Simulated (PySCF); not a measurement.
How PBE and B3LYP compare on the HOMO–LUMO gap of the Kohn–Sham levels of molecules with a metal or metalloid centre.

Values in eV, from PySCF. Where two bases are given, the first is that of PBE. B3LYP is a level with its own limits.

```csv
system,basis,PBE,B3LYP,PBE − B3LYP
CN(C)[SiH2][SiH3] singlet,def2-TZVP,4.05,5.84,-1.79
B(F)2(NH2) singlet,def2-TZVP,6.94,8.62,-1.69
CB(C)CB(C)C singlet,def2-SVP,4.94,6.83,-1.89
Sn(H)2(F)(NH2) singlet,def2-TZVP,4.94,6.72,-1.79
Sn(OH)(OEt)(NH2)2 singlet,def2-SVP,4.33,6.25,-1.93
Zn(Me)(OH) singlet,def2-TZVP,5.22,7.04,-1.82
Al2(mu-NH2)2(Cl)4 singlet,def2-TZVP,6.37,8.02,-1.65
Cd(Me)2 singlet,def2-TZVP,5.06,6.30,-1.24
hexachlorodisiloxane singlet,def2-TZVP,6.21,8.11,-1.90
Al(Me)(SH)2 singlet,def2-TZVP,4.96,6.48,-1.52
[Si]=[SiH2] singlet,def2-TZVP,0.67,1.99,-1.32
Mg(Cp)2 singlet,def2-SVP,5.13,6.49,-1.36
B(All)(Cl)2 singlet,def2-TZVP,4.09,5.78,-1.69
Ga(H)(F)(Me) singlet,def2-TZVP,5.16,6.78,-1.62
Sn(CF3)4 singlet,def2-SVP,4.25,5.86,-1.61
Se(I)(NH2) singlet,def2-TZVP,2.07,3.51,-1.44
B(OH)(OEt)(NH2) singlet,def2-TZVP,5.63,7.33,-1.69
C[SiH](C)C#C[SiH3] singlet,def2-TZVP,5.46,7.12,-1.66
Ge(H)(Et)2(NH2) singlet,def2-SVP,5.74,7.46,-1.72
Al(Vi)(OEt)(NH2) singlet,def2-SVP,4.35,6.26,-1.91
B(H)(OMe)2 singlet,def2-TZVP,6.66,8.62,-1.96
B(H)(Vi)2 singlet,def2-TZVP,3.71,5.23,-1.52
Pb(Br)(I) singlet,def2-TZVP,2.38,3.56,-1.19
Ga(Me)(OAc)2 singlet,def2-SVP,5.57,7.60,-2.03
```

What do these rows say about the size and sign of the difference from B3LYP?

The mean difference from B3LYP is -1.66 eV (median -1.69) and the mean absolute one 1.66 eV (median 1.69); PBE lies above in 0 and below in 24 of 24 cases. It is closest for Pb(Br)(I) singlet (-1.19), Cd(Me)2 singlet (-1.24), [Si]=[SiH2] singlet (-1.32) and furthest off for Ga(Me)(OAc)2 singlet (-2.03), B(H)(OMe)2 singlet (-1.96), Sn(OH)(OEt)(NH2)2 singlet (-1.93).
